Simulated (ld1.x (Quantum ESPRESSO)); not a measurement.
**Pseudopotential generation for Np: TM semilocal, revPBE, scalar-relativistic.**

- Element: neptunium (Np)
- Generator: ld1.x (Quantum ESPRESSO) 7.5
- Type: norm-conserving Troullier–Martins (semilocal form)
- Functional: revPBE
- Relativity: scalar-relativistic
- Frozen core: [Xe] 4f14 5d10
- Valence charge: 15
- Reference configuration: 5f4 6s2 6p6 6d1 7s2 7p0
- Partial waves: 6s (bound): rc 1.80 bohr; 6p (bound): rc 2.86 bohr; 5f (bound): rc 1.80 bohr; 6d (bound): rc 2.70 bohr
- Local potential: the d channel
- Core correction: a·sin(br)/r model core inside 1.15 bohr

Occupied shells without a wave of their own: 7s. They enter only through the test configuration that unscreens the potential, and ld1.x also counts them in the model core charge.

All-electron outer shells of the reference configuration (revPBE, scalar-relativistic, ld1.x):

| shell | level (eV) | outermost node (bohr) | outermost maximum (bohr) |
| --- | --- | --- | --- |
| 5p | -217.34 | 0.40 | 0.69 |
| 5d | -104.64 | 0.42 | 0.78 |
| 6s | -49.93 | 0.76 | 1.32 |
| 6p | -23.97 | 0.87 | 1.58 |
| 7s | -4.25 | 1.71 | 3.42 |
| 5f | -4.25 | 0.43 | 1.02 |
| 6d | -2.22 | 1.05 | 2.35 |
| 7p | -1.12 | 2.17 | 4.92 |

Does the generator finish with these settings?

Yes, a potential is produced.

Estimate the cutoffs (Ry, on a coarse ladder) from which the occupation-weighted sum of valence levels, in a spherical-Bessel basis at the reference potential, stays within 10 and 1 mRy of its value at 400 Ry.

90 Ry and 100 Ry.

Which valence shell sets the plane-wave cutoff?

5f: its level needs 100 Ry to come within 1 mRy, against 70 Ry for 6s.

Its largest configuration-test error is -1798 meV (5f4 6s2 6p6 6d0 7s0 7p0), which is poor. 2 of 7 tests not solved or not reliable. Not counted: 5f4 6s2 6p6 6d0 7s2 7p1 (solver errors, printed error -1268 eV); 5f4 6s2 6p6 6d1 7s1 7p1 (pseudo-atom not self-consistent, printed error -1234 eV).

ld1.x takes every shell without a wave as core, so the model core holds the 7s electrons as well and exchange and correlation see them twice. This cancels in the reference configuration, but the file is broken for other ones, and its errors say nothing about a proper core correction.

Cost: the calculation behind this took 3.9 s (wall time) on one thread (processor not recorded).
